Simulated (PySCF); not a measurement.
NICS in isomers of C6H9FSSi.

NICS is the negative of the GIAO shielding at a point without a nucleus: at the ring centre (0) and 1 Å above and below it (1); zz is the component along the ring normal. Level: GIAO PBE0/pcSseg-1 (PySCF, non-relativistic, gas phase) on the GFN2-xTB geometries, one conformer each. Atom numbers follow the mapped SMILES.

Question: Order these rings by mean NICS(1)zz, lowest (most negative) first (ppm).
A. ring C3–C4–C5–S7–C8 in `[CH3:1][CH2:2][c:3]1[cH:4][c:5]([SiH3:6])[s:7][c:8]1[F:9]`
B. ring C4–C6–Si7–S8–C9 in `[CH3:1][C:2]#[C:3][C@@:4]1([F:5])[CH2:6][SiH2:7][S:8][CH2:9]1`
C. ring C5–S6–C7–Si8 in `[CH:1]#[C:2][C@@H:3]([CH3:4])[C@@H:5]1[S:6][CH2:7][Si@H:8]1[F:9]`
D. ring C5–C6–C7–C8–S9 in `[CH3:1][Si@H:2]([CH2:3][F:4])[c:5]1[cH:6][cH:7][cH:8][s:9]1`
E. ring C3–C4–S5–C6–C7–Si9 in `[CH:1]#[C:2][C@@H:3]1[CH2:4][S:5][CH2:6][C@H:7]([F:8])[SiH2:9]1`

Answer: D (-28.1), A (-21.5), B (-3.1), E (2.9), C (5.0).

```tsv
SMILES	ring	NICS(0)	NICS(1)	NICS(1)zz	HOMA	rms pucker (Å)	ring atoms with four or more neighbours
C[Si@H](CF)c1cccs1	5-membered ring with S; formal bonds all aromatic	-12.7	-11.8	-28.1	0.80	0.00	0
CCc1cc([SiH3])sc1F	5-membered ring with S; formal bonds all aromatic	-12.2	-10.0	-21.5	0.76	0.00	0
CC#C[C@@]1(F)C[SiH2]SC1	5-membered ring with S and Si; formal bonds all single	-7.5	-4.3	-3.1	–	0.20	4
C#C[C@@H]1CSC[C@H](F)[SiH2]1	6-membered ring with S and Si; formal bonds all single	-4.6	-3.3	2.9	–	0.30	5
C#C[C@@H](C)[C@@H]1SC[Si@H]1F	4-membered ring with S and Si; formal bonds all single	-3.6	-1.1	5.0	–	0.01	3
```

NICS(0) gives the same order. The isotropic NICS(1) gives the same order. HOMA uses Krygowski's 1993 parameters; it is left out where a ring has a four-coordinate atom, a triple bond, no multiple bond or a kind of bond without parameters. NICS(1) and NICS(1)zz are means over the two faces.

Run times: 5 timed runs behind this (PBE0/pcSseg-1 NMR shielding; inputs of 18 atoms) took 70 to 86 s of wall time each (median 84 s), on one thread of Arm Neoverse N1. The hosts were shared, so the times are rough.
